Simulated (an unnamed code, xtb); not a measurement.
Ranking isomers of C2H2SiSn

3 gas-phase structures of C2H2SiSn, found in a search over its isomers (lower ones may exist). Each was relaxed with GFN2-xTB:

A. `C=C=[Si]=[Sn]`, a singlet
B. a singlet given by its coordinates
C. a singlet given by its coordinates

B (Å):

| atom | x (Å) | y (Å) | z (Å) |
| --- | --- | --- | --- |
| C | -0.3170 | 0.0649 | -0.5205 |
| C | 0.0484 | 0.1988 | 0.8126 |
| Si | -0.8831 | -0.7332 | -1.9975 |
| Sn | -0.6266 | -2.0366 | 0.3059 |
| H | 1.0992 | 0.3246 | 1.0656 |
| H | -0.6041 | 0.7451 | 1.4909 |

Close contacts (Å): C1–C2 1.39, C1–Si3 1.77, C1–Sn4 2.28, C2–Sn4 2.39, Si3–Sn4 2.66, C2–H5 1.09, C2–H6 1.09.

C (Å):

| atom | x (Å) | y (Å) | z (Å) |
| --- | --- | --- | --- |
| C | 0.3584 | -0.1176 | -0.0125 |
| C | -0.6864 | -0.9714 | -0.1847 |
| Si | -1.4669 | -1.1324 | 1.5209 |
| Sn | -0.6132 | 1.3355 | 1.2456 |
| H | 1.1753 | -0.1010 | -0.7316 |
| H | -0.8331 | -1.5721 | -1.0792 |

Close contacts (Å): C1–C2 1.36, C1–Sn4 2.15, C2–Si3 1.88, Si3–Sn4 2.63, C1–H5 1.09, C2–H6 1.09.

Task: Estimate their order in r2SCAN-D4/def2-SVP energy at these geometries, lowest first.

Result: Calculated order at r2SCAN-D4/def2-SVP: B (0.0), C (77.0), A (143.6) kJ/mol.

Energies above the lowest of each column, in kJ/mol; the last columns are at B3LYP-D3(BJ)/def2-SVP geometries and were run for some of them only (a dash: not run or not comparable):

| structure | GFN2-xTB | HF/STO-3G | r2SCAN-D4/def2-SVP | B3LYP-D3(BJ)/def2-SVP | CCSD(T)/def2-TZVP |
| --- | --- | --- | --- | --- | --- |
| B | 41.8 | 44.0 | 0.0 | 0.0 | 0.0 |
| C | 0.0 | 0.0 | 77.0 | 44.1 | 52.4 |
| A | 73.2 | 336.7 | 143.6 | – | – |

CCSD(T)/def2-TZVP puts B lowest of those it was run on; GFN2-xTB picks C, HF/STO-3G picks C. Some further structures that were screened fall inside this span and aren't listed. Frequencies (B3LYP-D3(BJ)/def2-SVP) were run for B, C alone. Large T1 diagnostics make some coupled-cluster values less sure. Atoms past krypton carry core potentials in the def2 sets, without spin–orbit terms.

Programs: unnamed code, xtb 6.7.1.

Wall time of the runs with 6 atoms in the input: unnamed code (12 runs), 0.38 to 50 s each. They ran on 2 threads of Arm Neoverse V1. The times give a sense of scale. The hosts were shared with other jobs. The unnamed code was a development build.
